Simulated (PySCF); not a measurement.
**Fm⁸⁵⁺: ionisation energy**

Fm⁸⁵⁺ [Ne] 3s2 3p3 [3p1/2^2 3p3/2^1, M_J = 3/2] → Fm⁸⁶⁺ [Ne] 3s2 3p2 [3p1/2^2, M_J = 0], as a difference of total energies. All numbers are calculated (PySCF 2.14, the two-component X2C-1e Hamiltonian, in an even-tempered Gaussian basis (17 s from 37 bohr⁻², ratio 2.4; 15 p from 48 bohr⁻², ratio 2.4; 4 d from 160 bohr⁻², ratio 2.6; 4 f from 240 bohr⁻², ratio 2.6)). Correlated levels: 1s2 frozen; the 50 highest virtual spinors dropped. "Screened" scales the spin-orbit matrix elements by Boettger's factors to mimic the two-electron term; Breit and QED terms are absent.

| method | ionisation energy (eV) |
| --- | --- |
| GHF (spin-free) | 12846.0 |
| GMP2 (spin-free) | 12846.9 |
| GHF (screened spin-orbit) | 12402.3 |
| GMP2 (screened spin-orbit) | 12403.2 |

Breit and QED terms and the two-electron picture change are absent.

The spin-free rows relax to the high-spin LS determinant and lack the spin-orbit shift.

The labels give the starting determinants; with spin-orbit coupling the two ends relaxed to ⟨J²⟩ = 3.75, ⟨L²⟩ = 2.75, ⟨S²⟩ = 1.54 and ⟨J²⟩ = 0.00, ⟨L²⟩ = 1.40, ⟨S²⟩ = 1.40.

For comparison: 12390 ± 220 eV (theoretical estimate listed by NIST; NIST Atomic Spectra Database, ionization energies).
